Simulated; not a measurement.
(1) Predict a relaxed structure of cis-[Mn(NCS)2(H2O)4]+ (C2H8MnN2O4S2⁺), charge 1, triplet, at PBE-D4/def2-SVP.

Answers

(1) 
```xyz
19

Mn   -0.2033   -0.2633    0.0402
N     0.1464    1.1740    1.1420
C     0.5338    2.3227    1.2922
S     1.0257    3.8039    1.5655
O    -0.7521   -1.9904   -1.0027
H    -0.2703   -1.9827   -1.8574
H    -1.7023   -2.0197   -1.2420
N     0.8869    0.1955   -1.3785
C     1.8609    0.8069   -1.7912
S     3.1053    1.5745   -2.4014
O    -1.5266   -0.9963    1.4844
H    -1.5284   -0.3635    2.2340
H    -1.2527   -1.8544    1.8709
O    -1.7392    0.6656   -0.8709
H    -1.3550    1.0920   -1.6693
H    -2.1177    1.4005   -0.3425
O     1.2493   -1.3032    0.9667
H     1.6699   -0.6760    1.5961
H     1.9697   -1.5859    0.3637
```
Point group C2 (tolerance 0.1 Å). The metal has 6 neighbours: N 1.84 Å, O 2.09 Å, N 1.85 Å, O 2.09 Å, O 2.01 Å, O 2.01 Å. This is one stationary point.

At PBE-D4/def2-SVP a quintet of charge 1 lies 0.76 eV below the triplet, each at its own geometry.

Cost: the PBE-D4/def2-SVP relaxation behind this (19 atoms in its input) took 2.1 min (wall time) on one NVIDIA H100 GPU, with 2 threads of AMD EPYC 7R13. The host and GPU were shared, and the program was a development build.
